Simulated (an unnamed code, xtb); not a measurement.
## CH2B2F−: which of two isomers lies lower

Structure a is `[BH-]#CBF`, a singlet and structure b is `FB1[BH-]=C1`, a singlet. Both are isolated ions in the gas phase, relaxed with r2SCAN-D4/def2-SVPD.

a (Å):

```xyz
6

C    -2.5925    0.7725    0.9689
B    -3.4104    0.0591    0.1664
B    -1.7489    1.4903    1.9323
F    -0.8214    2.4713    1.5724
H    -4.1252   -0.5613   -0.5593
H    -1.7439    1.3304    3.1525
```

b (Å):

```xyz
6

C     0.8449    0.3180   -0.7953
B    -0.2869   -0.6017   -0.6915
B    -0.3481    0.8784   -0.0911
F    -0.6787   -1.8910   -1.0331
H     1.8679    0.5753   -1.1121
H    -0.6881    1.9170    0.4513
```

Quicker runs give these differences E(b) − E(a): GFN2-xTB +69.1 kJ/mol; HF/STO-3G −57.6 kJ/mol (at GFN2-xTB geometries); r2SCAN-D4/def2-SVPD//GFN2-xTB +1.1 kJ/mol.

**Question.** Estimate which is lower in electronic energy at CCSD(T)/def2-SVPD + ΔMP2/def2-TZVPPD, and by roughly how much.

**Answer.** The CCSD(T)/def2-SVPD + ΔMP2/def2-TZVPPD calculation puts structure a lower, by 13.4 kJ/mol.

The same difference at several levels:

| level | geometry | E(b) − E(a) (kJ/mol) | departure from the last row (kJ/mol) | job, with rough time for the two |
| --- | --- | --- | --- | --- |
| GFN2-xTB | GFN2-xTB | +69.1 | +55.8 | optimisation |
| HF/STO-3G | GFN2-xTB | −57.6 | −70.9 | single point, 0.88 s |
| r2SCAN-D4/def2-SVPD//GFN2-xTB | GFN2-xTB | +1.1 | −12.3 | single point, 8.4 s |
| r2SCAN-D4/def2-SVPD | r2SCAN-D4/def2-SVPD | −3.6 | −16.9 | optimisation, 80 s |
| HF/def2-SVPD | r2SCAN-D4/def2-SVPD | +9.5 | −3.9 | part of the CCSD(T) run |
| MP2/def2-SVPD | r2SCAN-D4/def2-SVPD | +10.7 | −2.7 | part of the CCSD(T) run |
| CCSD(T)/def2-SVPD | r2SCAN-D4/def2-SVPD | +12.3 | −1.0 | single point |
| CCSD(T)/def2-SVPD + ΔMP2/def2-TZVPPD | r2SCAN-D4/def2-SVPD | +13.4 |  | single point, 60 s |

As drawn, b has 1 B–B, 1 C=B, 1 C–H in place of 1 C≡B, 1 B–H. Structure a has no ring, b a 3-membered ring.

HF/STO-3G, r2SCAN-D4/def2-SVPD put the two in the other order. r2SCAN-D4/def2-SVPD//GFN2-xTB finds them nearly level. The largest departure from CCSD(T)/def2-SVPD + ΔMP2/def2-TZVPPD is that of HF/STO-3G, 70.9 kJ/mol. The last row adds to CCSD(T) the change of the MP2 difference between the two basis sets, here +1.0 kJ/mol.

With harmonic frequencies from r2SCAN-D4/def2-SVPD (ideal gas, rigid rotor, one conformer each, 298.15 K, 1 atm): on the last row, ΔE + ΔZPE = +17.5, ΔH = +15.8, ΔG = +19.6 kJ/mol.

The correlated steps freeze 4 core orbitals. Run with the unnamed code, xtb 6.7.1; the last row on 1 thread of AMD EPYC (Zen 3) on a shared host.

Wall times with 6 atoms in the input: unnamed code (12 runs), 0.34 s to 2.6 min each. They ran on one thread of AMD EPYC (Zen 3). Each time covers all that its run computed. The machines were shared with other jobs. The unnamed code was a development build.
